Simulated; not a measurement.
Values are calculated unless marked as measured or tabulated.
Kinetic energies: the exact non-interacting value of the Kohn-Sham orbitals and orbital-free approximations, as 100 (|E| - |E exact|)/|E exact|, negative where the magnitude is too small. Species: I2+ [Kr] 4d10 5s2 5p3; Yb+ [Xe] 4f14 6s1; Mo [Kr] 4d5 5s1; Yb [Xe] 4f14 6s2; Cu+ [Ar] 3d10. Level of theory: non-relativistic Kohn-Sham, PBE, spin-polarised, spherical densities, point nucleus (a radial shooting solver on a logarithmic mesh with Libxc functionals). Every spin shell is full or empty, so the densities are truly spherical. Functionals are evaluated on that one density, not self-consistently.

\begin{tabular}{lrrrrr}
functional & I2+ & Yb+ & Mo & Yb & Cu+ \\ \hline
exact (hartree) & 6916.48 & 13391.4 & 3975.27 & 13391.6 & 1638.82 \\
Thomas-Fermi & -5.21 & -4.89 & -5.57 & -4.89 & -6.45 \\
von Weizsacker & -59.22 & -62.92 & -55.96 & -62.92 & -50.06 \\
TF + vW & +35.57 & +32.19 & +38.47 & +32.19 & +43.49 \\
TF + vW/9 & -0.68 & -0.77 & -0.68 & -0.77 & -0.90 \\
TF + vW/5 & +2.95 & +2.53 & +3.24 & +2.53 & +3.54 \\
LC94 & +0.06 & -0.05 & +0.08 & -0.05 & -0.14 \\
revAPBEK & +0.28 & +0.13 & +0.34 & +0.13 & +0.19 \\
Perdew 92 & -0.67 & -0.76 & -0.67 & -0.76 & -0.89 \\
Thakkar & -0.60 & -0.81 & -0.50 & -0.81 & -0.57 \\
Pearson & -0.91 & -0.94 & -0.97 & -0.94 & -1.35 \\
LKT & +18.76 & +16.70 & +20.54 & +16.70 & +23.65 \\
PG1 & +14.73 & +13.02 & +16.19 & +13.02 & +18.74 \\
DePristo-Kress & -0.11 & -0.26 & -0.06 & -0.26 & -0.22 \\
Ernzerhof & -0.41 & -0.54 & -0.37 & -0.54 & -0.51 \\
\end{tabular}

Time and hardware: 5 timed runs behind this took 0.19 to 0.32 s of wall time each (median 0.22 s), on one thread (processor not recorded).
